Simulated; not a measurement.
Problem. Coulomb parameter of the 3d shell of neutral chromium in the model configuration [Ar] 3d4.5 4s1.5, as a second difference U = [E(n + 0.25) + E(n - 0.25) - 2 E(n)] / (0.25)^2 with all orbitals relaxed. "Bare": the charge of the atom changes with n. "Screened": the 4s shell takes up the change at fixed total charge, which measures U(3d,3d) + U(4s,4s) - 2 U(3d,4s). Method: scalar-relativistic Kohn-Sham, r2SCAN, spin-unpolarised, spherical densities, finite nucleus; meta-GGA in the generalised Kohn-Sham scheme; Fermi nuclear charge, rms radius 3.6452 fm; computed with a radial shooting solver on a logarithmic mesh with Libxc functionals. Estimate both.

Solution. U(bare) = 9.799 eV, U(screened by 4s) = 1.999 eV, against the Slater integral F0(3d,3d) = 18.489 eV with frozen orbitals. The step up makes a negative ion, whose loosely bound charge lowers the bare value.

Run times: 5 timed runs behind this took 0.07 to 0.1 s of wall time each (median 0.09 s), on one thread (processor not recorded).
